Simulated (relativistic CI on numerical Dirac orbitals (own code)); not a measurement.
Inner-shell lines of Es⁹⁴⁺

These numbers are calculated, not measured: Dirac-Coulomb-Breit CI, orbitals from a KLI potential per configuration, model QED, unscaled Slater integrals (own radial code, finite nucleus).

Configurations in the expansion: 1s2.2s2.2p, 1s.2s2.2p2, 1s.2s2.2p.3p, 1s2.2s.2p2, 1s.2s.2p3, 1s.2s.2p2.3p. Levels of other configurations are missing.

The table holds the strongest lines. The upper levels have an inner-shell vacancy. Auger decay, open to those above the ionisation limit, is not computed, and radiative decays to configurations outside the model are missing too. Absolute energies can be off by a few tenths of a per cent, so close lines can change order. LS names give the leading component, which can be well under half, for lower levels too. Brackets number the levels in order of energy.

| E (eV) | Upper | Lower | A (s⁻¹) | gA (s⁻¹) |
| --- | --- | --- | --- | --- |
| 113534.9 | 1s.2s.2p3 4P°_5/2 [16] | 1s2.2s.2p2 2D_5/2 [5] | 2.77e+16 | 1.66e+17 |
| 113576.6 | 1s.2s.2p3 4P°_5/2 [16] | 1s2.2s.2p2 4P_3/2 [4] | 3.18e+16 | 1.91e+17 |
| 113594.3 | 1s.2s2.2p2 4P_1/2 [11] | 1s2.2s2.2p 2P°_1/2 [1] | 6.14e+16 | 1.23e+17 |
| 113618.3 | 1s.2s.2p3 2P°_1/2 [18] | 1s2.2s.2p2 2D_3/2 [6] | 5.35e+16 | 1.07e+17 |
| 113641.7 | 1s.2s.2p3 4D°_7/2 [22] | 1s2.2s.2p2 4P_5/2 [8] | 4.01e+16 | 3.20e+17 |
| 113652.1 | 1s.2s.2p3 4D°_5/2 [26] | 1s2.2s.2p2 2P_3/2 [10] | 2.48e+16 | 1.49e+17 |
| 113656.1 | 1s.2s2.2p2 2D_5/2 [12] | 1s2.2s2.2p 2P°_3/2 [3] | 4.06e+16 | 2.44e+17 |
| 113658.3 | 1s.2s.2p3 2P°_3/2 [17] | 1s2.2s.2p2 2D_5/2 [5] | 2.42e+16 | 9.69e+16 |
| 113665.1 | 1s.2s.2p3 6S°_5/2 [23] | 1s2.2s.2p2 4P_5/2 [8] | 2.80e+16 | 1.68e+17 |
| 113668.7 | 1s.2s.2p3 4P°_3/2 [27] | 1s2.2s.2p2 2S_1/2 [9] | 4.03e+16 | 1.61e+17 |
| 113678.8 | 1s.2s2.2p2 4P_3/2 [13] | 1s2.2s2.2p 2P°_3/2 [3] | 3.85e+16 | 1.54e+17 |
| 113709.4 | 1s.2s2.2p2 2P_1/2 [14] | 1s2.2s2.2p 2P°_3/2 [3] | 4.10e+16 | 8.20e+16 |
| 113807.7 | 1s.2s.2p3 2P°_3/2 [19] | 1s2.2s.2p2 2D_3/2 [6] | 1.86e+16 | 7.43e+16 |
| 113928.5 | 1s.2s.2p3 2P°_3/2 [19] | 1s2.2s.2p2 2D_5/2 [5] | 2.43e+16 | 9.72e+16 |
| 119466.2 | 1s.2s.2p3 2P°_3/2 [17] | 1s2.2s.2p2 4P_1/2 [2] | 4.85e+16 | 1.94e+17 |
| 119526.5 | 1s.2s.2p3 4D°_7/2 [22] | 1s2.2s.2p2 2D_5/2 [5] | 1.68e+16 | 1.34e+17 |
| 119546.9 | 1s.2s.2p3 2P°_1/2 [18] | 1s2.2s.2p2 4P_1/2 [2] | 6.38e+16 | 1.28e+17 |
| 119549.9 | 1s.2s.2p3 6S°_5/2 [23] | 1s2.2s.2p2 2D_5/2 [5] | 1.42e+16 | 8.54e+16 |
| 119591.9 | 1s.2s2.2p2 4P_3/2 [13] | 1s2.2s2.2p 2P°_1/2 [1] | 2.37e+16 | 9.49e+16 |
| 119622.5 | 1s.2s2.2p2 2P_1/2 [14] | 1s2.2s2.2p 2P°_1/2 [1] | 6.49e+16 | 1.30e+17 |
| 119676.9 | 1s.2s.2p3 2D°_3/2 [30] | 1s2.2s.2p2 2D_3/2 [6] | 6.36e+16 | 2.54e+17 |
| 119705.1 | 1s.2s.2p3 4S°_3/2 [25] | 1s2.2s.2p2 4P_3/2 [4] | 6.74e+16 | 2.70e+17 |
| 119706.7 | 1s.2s.2p3 4D°_5/2 [26] | 1s2.2s.2p2 2D_5/2 [5] | 4.88e+16 | 2.93e+17 |
| 119722.1 | 1s.2s.2p3 4P°_3/2 [27] | 1s2.2s.2p2 2D_5/2 [5] | 3.67e+16 | 1.47e+17 |
| 119751.8 | 1s.2s2.2p2 2D_3/2 [15] | 1s2.2s2.2p 2P°_1/2 [1] | 4.09e+16 | 1.63e+17 |
| 119788.9 | 1s.2s2.2p2 4P_5/2 [20] | 1s2.2s2.2p 2P°_3/2 [3] | 1.64e+16 | 9.85e+16 |
| 119821.2 | 1s.2s.2p3 4P°_1/2 [29] | 1s2.2s.2p2 4P_3/2 [4] | 3.96e+16 | 7.92e+16 |
| 119851.1 | 1s.2s.2p3 4P°_5/2 [34] | 1s2.2s.2p2 4P_5/2 [8] | 4.62e+16 | 2.77e+17 |
| 119861.4 | 1s.2s.2p3 2D°_5/2 [31] | 1s2.2s.2p2 2D_3/2 [6] | 2.33e+16 | 1.40e+17 |
| 119873.5 | 1s.2s2.2p2 2P_3/2 [21] | 1s2.2s2.2p 2P°_3/2 [3] | 9.70e+16 | 3.88e+17 |
| 119884.8 | 1s.2s.2p3 2P°_1/2 [36] | 1s2.2s.2p2 2P_3/2 [10] | 8.26e+16 | 1.65e+17 |
| 119924.1 | 1s.2s2.2p2 2S_1/2 [24] | 1s2.2s2.2p 2P°_3/2 [3] | 4.88e+16 | 9.76e+16 |
| 119974.0 | 1s.2s.2p3 2P°_3/2 [35] | 1s2.2s.2p2 4P_5/2 [8] | 7.06e+16 | 2.82e+17 |
| 119982.2 | 1s.2s.2p3 2D°_5/2 [31] | 1s2.2s.2p2 2D_5/2 [5] | 1.94e+16 | 1.16e+17 |
| 120074.2 | 1s.2s.2p3 2P°_3/2 [37] | 1s2.2s.2p2 2P_3/2 [10] | 4.77e+16 | 1.91e+17 |

Timing: the calculation behind this took 0.34 s on one thread (processor not recorded).
